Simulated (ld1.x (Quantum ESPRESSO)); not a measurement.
## Dy: ultrasoft pseudisation with PBE, fully relativistic reference atom.

Input for ld1.x (Quantum ESPRESSO) 7.5:

```
&input
   title='Dy', zed=66., rel=2, dft='PBE', iswitch=3,
   config='[Xe] 4f10 5d0 6s2 6p0', rel_dist='average',
   nld=7, rlderiv=3.20, eminld=-6.0, emaxld=5.0, deld=0.02
 /
 &inputp
   pseudotype=3, tm=.true., lloc=-1, rcloc=2.70,
   nlcc=.false.,
   which_augfun='PSQ', rmatch_augfun=0.60,
   file_pseudopw='Dy.UPF', file_wfcaegen='ae.wfc', file_wfcncgen='nc.wfc', file_beta='beta', file_chi='chi', file_wfcusgen='us.wfc'
 /
8
5S  1  0   2.00   0.00  2.15  2.50  0.0
6S  2  0   2.00   0.00  2.15  2.50  0.0
5P  2  1   6.00   0.00  2.05  2.30  0.0
6P  3  1   0.00   0.00  2.05  2.30  0.0
5D  3  2   0.00   0.00  2.25  2.95  0.0
5D  3  2   0.00   4.30  2.25  2.95  0.0
4F  4  3  10.00   0.00  0.65  0.85  0.0
4F  4  3   0.00   0.25  0.65  0.85  0.0
 &test
   configts(1)='4f10 5s2 5p6 5d0 6s2 6p0'
 /
```

Command:

```bash
ld1.x < Dy.in > Dy.out
```

Resulting log (shortened: banner, matrices, multipoles, cross overlaps and the repeated all-electron block are left out):

```
[... start of the log left out ...]

     Wfc 6P LC norm =  0.99998704 SC norm =  0.00001258 missing  0.00000039

     Wfc 6P LC norm =  0.99998858 SC norm =  0.00000934 missing  0.00000207

     Wfc 5D LC norm =  0.99995291 SC norm =  0.00004694 missing  0.00000015

     Wfc 5D LC norm =  0.99995776 SC norm =  0.00003869 missing  0.00000354

     Wfc 4F LC norm =  0.99943031 SC norm =  0.00056969 missing  0.00000000

     Wfc 4F LC norm =  0.99944548 SC norm =  0.00055438 missing  0.00000013
      Wfc-us  5S rcutus= 2.485  Estimated cut-off energy=     9.29 Ry
      Wfc-us  6S rcutus= 2.485  Estimated cut-off energy=    18.94 Ry
      Wfc-us  5P rcutus= 2.306  Estimated cut-off energy=    16.01 Ry
      Wfc-us  5P rcutus= 2.306  Estimated cut-off energy=    15.78 Ry
      Wfc-us  6P rcutus= 2.306  Estimated cut-off energy=    29.43 Ry
      Wfc-us  6P rcutus= 2.306  Estimated cut-off energy=    28.16 Ry
      Wfc-us  5D rcutus= 2.960  Estimated cut-off energy=    12.90 Ry
      Wfc-us  5D rcutus= 2.960  Estimated cut-off energy=    12.86 Ry
      Wfc-us  5D rcutus= 2.960  Estimated cut-off energy=    15.32 Ry
      Wfc-us  5D rcutus= 2.960  Estimated cut-off energy=    15.14 Ry
      Wfc-us  4F rcutus= 0.848  Estimated cut-off energy=   216.72 Ry
      Wfc-us  4F rcutus= 0.848  Estimated cut-off energy=   216.55 Ry
      Wfc-us  4F rcutus= 0.848  Estimated cut-off energy=   218.94 Ry
      Wfc-us  4F rcutus= 0.848  Estimated cut-off energy=   218.44 Ry

     Q pseudized with Bessel functions
     Expected ecutrho=    1512.1003 due to l1=  3   l2=  3

 %%%%%%%%%%%%%%%%%%%%%%%%%%%%%%%%%%%%%%%%%%%%%%%%%%%%%%%%%%%%%%%%%%%%%%%%%%%%%%
     Error in routine chargeps (1):
     negative rho
 %%%%%%%%%%%%%%%%%%%%%%%%%%%%%%%%%%%%%%%%%%%%%%%%%%%%%%%%%%%%%%%%%%%%%%%%%%%%%%

     stopping ...
```

The run stopped because the spherical valence density built from the smooth waves and the augmentation charge turned negative at some radius.

The run took about 0.69 s on one core of a shared server CPU.
